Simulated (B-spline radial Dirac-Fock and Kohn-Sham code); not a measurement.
Method: multi-electron Dirac-Fock with separately optimised hole states, Breit and Lamb-shift corrections added in first order. Computed with a radial finite-basis atomic code. Electron correlation is not included.

Question: An atom or ion in its tabulated ground configuration has these computed binding energies (the last is its least bound level). Which is it?

```
level  binding energy (eV)
    K             148401.2
   L1              36116.5
   L2              35342.4
   L3              29679.9
```

Answer: Es⁸⁹⁺: Z = 99 with 10 electrons, [He] 2s2 2p6. The hydrogen-like estimate √(E/Ry) = 104.4 for the K level lies 5.4 above Z (screening lowers it, relativity raises it); the outermost level, at 29679.9 eV, fixes the charge.

Question: Identify the element and charge state from the binding energies below (tabulated ground configuration; the least bound level is included).

| level | binding energy (eV) |
| --- | --- |
| L1 | 27162.5 |
| L2 | 26234.0 |
| M4 | 4990.2 |
| N6 | 928.9 |
| O1 | 791.0 |
| O2 | 707.1 |
| O6,7 | 327.1 |

Answer: Es¹⁷⁺: Z = 99 with 82 electrons, [Xe] 4f14 5d10 5f2 6s2.
